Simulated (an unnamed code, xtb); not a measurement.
Two isomers of C2H6F2Si

Structure a: `CC[SiH](F)F`, a singlet. Structure b: `C[Si](C)(F)F`, a singlet. Both are isolated molecules in the gas phase, relaxed with B3LYP/6-31G*; the shapes shown needn't be the lowest conformers.

a (Å):

```xyz
11

C    -1.3098   -2.1915   -0.3731
C    -0.6814   -1.0695    0.4766
F    -1.7218    1.0608   -1.0993
F    -3.1273    0.3139    0.9337
Si   -1.6179    0.5406    0.4209
H    -0.7233   -3.1146   -0.3070
H    -2.3280   -2.4166   -0.0381
H    -1.3637   -1.9035   -1.4285
H     0.3495   -0.8739    0.1487
H    -0.6071   -1.3827    1.5278
H    -1.0123    1.6196    1.2360
```

b (Å):

```xyz
11

C    -0.6945    0.7884   -0.3931
C     0.7783   -1.5328    1.1253
F     0.0134    0.9062    2.3480
F    -1.8755   -0.7195    1.6951
Si   -0.4517   -0.1360    1.2060
H    -1.4285    1.5929   -0.2742
H    -1.0536    0.1193   -1.1835
H     0.2452    1.2381   -0.7339
H     1.7706   -1.1668    0.8375
H     0.8721   -2.0303    2.0968
H     0.4710   -2.2855    0.3901
```

Quicker runs give these differences E(b) − E(a): GFN2-xTB +5.9 kcal/mol; HF/STO-3G −15.3 kcal/mol (at GFN2-xTB geometries); r2SCAN-D4/def2-SVP −16.0 kcal/mol (at GFN2-xTB geometries).

Estimate which is lower in electronic energy at CCSD(T)/def2-SVP + ΔMP2/def2-TZVPP, and by roughly how much.

The CCSD(T)/def2-SVP + ΔMP2/def2-TZVPP calculation puts structure b lower, by 15.3 kcal/mol.

Level by level:

```csv
level,geometry,E(b) − E(a) (kcal/mol),departure from the last row (kcal/mol),"job, with rough time for the two"
GFN2-xTB,GFN2-xTB,+5.9,+21.2,optimisation
HF/STO-3G,GFN2-xTB,−15.3,0.0,"single point, 1.1 s"
r2SCAN-D4/def2-SVP,GFN2-xTB,−16.0,−0.7,"single point, 7.5 s"
B3LYP/6-31G*,B3LYP/6-31G*,−15.5,−0.2,"optimisation, 50 s"
HF/def2-SVP,B3LYP/6-31G*,−13.9,+1.4,part of the CCSD(T) run
MP2/def2-SVP,B3LYP/6-31G*,−13.5,+1.8,part of the CCSD(T) run
CCSD(T)/def2-SVP,B3LYP/6-31G*,−12.8,+2.5,single point
CCSD(T)/def2-SVP + ΔMP2/def2-TZVPP,B3LYP/6-31G*,−15.3,,"single point, 67 s"
```

As drawn, b has 1 C–Si, 1 C–H in place of 1 C–C, 1 Si–H.

GFN2-xTB puts the two in the other order. The largest departure from CCSD(T)/def2-SVP + ΔMP2/def2-TZVPP is that of GFN2-xTB, 21.2 kcal/mol. The last row adds to CCSD(T) the change of the MP2 difference between the two basis sets, here −2.5 kcal/mol.

With harmonic frequencies from B3LYP/6-31G* (ideal gas, rigid rotor, one conformer each, 298.15 K, 1 atm): on the last row, ΔE + ΔZPE = −15.6, ΔH = −15.3, ΔG = −15.1 kcal/mol.

The correlated steps freeze 9 core orbitals. Programs: unnamed code, xtb 6.7.1; the last row on 1 thread of Arm Neoverse V1 on a shared host.

Wall time of the runs with 11 atoms in the input: unnamed code (12 runs), 0.26 s to 3.5 min each. They ran on one thread of Arm Neoverse V1. The times give a sense of scale. The machines were shared, so the times are rough. The unnamed code was a development build.
